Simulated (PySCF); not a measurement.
Atoms are numbered as in `[CH:1]#[C:2][Si:3]([SiH3:4])([SiH3:5])[SiH2:6][OH:7]`. Hydrogens are named by the atom that carries them.

Computational details: GIAO PBE0/pcSseg-1 shieldings, geometry from GFN2-xTB, in PySCF 2.14.0 with density-fitted response routines (one averaged value for each set of equivalent atoms, gas phase, one computed conformer, no relativistic terms).

δ = σ(ref) − σ, references computed at the same level: ¹³C, ¹H, ²⁹Si against TMS; ¹⁷O against H2O.

```
        atoms  nucleus  count  Hirshfeld charge  δ (ppm)
        H(C1)       ¹H      1              0.10     2.02
       H(Si6)       ¹H      2             -0.08     5.55
        H(O7)       ¹H      1              0.17        ?
          Si3     ²⁹Si      1              0.13   -120.5
           O7      ¹⁷O      1             -0.31        ?
          Si6     ²⁹Si      1              0.32    -22.7
H(Si4)/H(Si5)       ¹H      6             -0.07     3.64
      Si4/Si5     ²⁹Si      2              0.22   -110.2
           C2      ¹³C      1             -0.16     84.8
           C1      ¹³C      1             -0.09        ?
```

Problem. Complete the table.

Solution. 
- C1: 107.7 ppm, terminal alkyne carbon
- H(O7): 0.97 ppm, hydrogen on an oxygen bonded to Si; exchangeable; this is the value without hydrogen bonding to other molecules
- O7: 4.4 ppm, oxygen bonded to Si, H

OH and NH positions are those of a molecule without intermolecular hydrogen bonds; in solution they move with solvent, concentration and temperature, and exchange usually removes their couplings. Shifts are as computed. Against solution values, carbons near 30 ppm lie about +3 ppm off and those near 130 ppm about +5 ppm. Of 1309 compounds with measured shifts, 239 miss one by over three times the rms of a fit or turn the order of signals round; such compounds aren't used in these exercises. Experimental scales use liquid or dissolved standards, which lie at an offset from isolated H2O (liquid H2O: subtract about 36 ppm).

The PBE0/pcSseg-1 NMR shielding run behind this (17 atoms in its input) took 49 s on one thread of Arm Neoverse V1, with a peak memory of 0.86 GiB. The host was shared, so the time is rough.
